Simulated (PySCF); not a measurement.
Geometry:
```
atom   x (Å)   y (Å)   z (Å)
 In1  -0.500  -0.997  -2.304
  O2  -0.447  -0.919  -0.060
  C3  -0.007  -0.037   0.679
  C4  -0.109  -0.215   2.153
  C5   0.619   1.197   0.130
  H6   0.894  -0.143   2.603
  H7  -0.702   0.613   2.575
  H8  -0.574  -1.177   2.398
  H9  -0.110   1.692  -0.535
 H10   1.464   0.898  -0.515
 H11   0.959   1.889   0.909
Cl12   1.826  -0.842  -2.645
Cl13  -1.696   0.996  -2.668
Cl14  -1.635  -2.996  -2.675
```

Geometry: PBE0-D3(BJ)/def2-SVP; GIAO absolute shieldings from PySCF 2.14.0 with density-fitted response routines, gas phase, scalar relativity only through the core potential, averaged over equivalent atoms.

At PBE0/pcSseg-1 (def2-TZVP on In) (220 basis functions, 2.3 min wall time on 1 thread of an Intel Xeon, shared host):
```
              atoms  σ (ppm)
                 O2   -203.7
                 C3    -51.8
              C4/C5    150.7
H6/H7/H8/H9/H10/H11    28.48
     Cl12/Cl13/Cl14    954.6
```

**Question.** What do these become at wB97X-D/pcSseg-1 (def2-TZVP on In)?

**Answer.** 
```tsv
atoms	σ at wB97X-D/pcSseg-1 (def2-TZVP on In)	change
O2	-197.4	+6.3
C3	-53.9	-2.1
C4/C5	150.5	-0.2
H6/H7/H8/H9/H10/H11	28.61	+0.13
Cl12/Cl13/Cl14	971.2	+16.6
```

The largest change is at Cl12/Cl13/Cl14 (chlorine bonded to In). Cost: 220 basis functions, 2.7 min wall time (2.4 min CPU) on 1 thread of an Intel Xeon, shared host.

In is described by an effective core potential, so it has no shielding of its own here; spin–orbit effects on the atoms bonded to it, which can be large, are absent, and the values of these neighbours are rough.
